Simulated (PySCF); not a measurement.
Se(F)(OSiH3) (FH3OSeSi), SMILES F[Se]O[SiH3]. Atoms are numbered in the order given.

```xyz
7

Se    -0.2100     0.5556     0.7856
F     -1.8528     0.2784     0.1247
O      0.6609    -0.8540     0.0765
Si     1.0676    -0.8532    -1.5931
H     -0.1368    -1.1807    -2.4254
H      2.1033    -1.9282    -1.7305
H      1.6161     0.4898    -1.9846
```

The structure is a stationary point at PBE-D3(BJ)/def2-SVP. A frequency run showed that this geometry is not a minimum. One conformer was computed; it need not be the lowest.

Calculation: PBE/def2-TZVP in PySCF.

ESP charges are fitted to the potential on shells at 1.4 to 2.0 van der Waals radii. Atomic charges (e):

| atom | Mulliken | IAO | meta-Löwdin | ESP fit |
|---|---|---|---|---|
| Se1 | 0.40 | [?] | 0.69 | 0.25 |
| F2 | -0.28 | -0.45 | -0.43 | -0.19 |
| O3 | -0.37 | -0.72 | -0.67 | -0.29 |
| Si4 | 0.30 | [?] | 0.66 | 0.43 |
| H5 | -0.01 | [?] | -0.08 | -0.06 |
| H6 | -0.02 | [?] | -0.08 | -0.05 |
| H7 | -0.02 | [?] | -0.09 | -0.10 |

**Question.** Some entries are withheld; supply them. (The exact figures need the calculation; the answer reports its results.)

**Answer.** 
- Se1, IAO: 0.72
- Si4, IAO: 0.78
- H5, IAO: -0.12
- H6, IAO: -0.11
- H7, IAO: -0.12

Computed Mayer and Wiberg (Löwdin basis) orders of the bonds:
```json
[
 {"bond": "Se1–F2", "Mayer": "0.94", "Wiberg": "1.50"},
 {"bond": "Se1–O3", "Mayer": "1.08", "Wiberg": "1.58"},
 {"bond": "O3–Si4", "Mayer": "1.02", "Wiberg": "1.51"},
 {"bond": "Si4–H5", "Mayer": "0.94", "Wiberg": "0.97"},
 {"bond": "Si4–H6", "Mayer": "0.94", "Wiberg": "0.97"},
 {"bond": "Si4–H7", "Mayer": "0.93", "Wiberg": "0.97"}
]
```
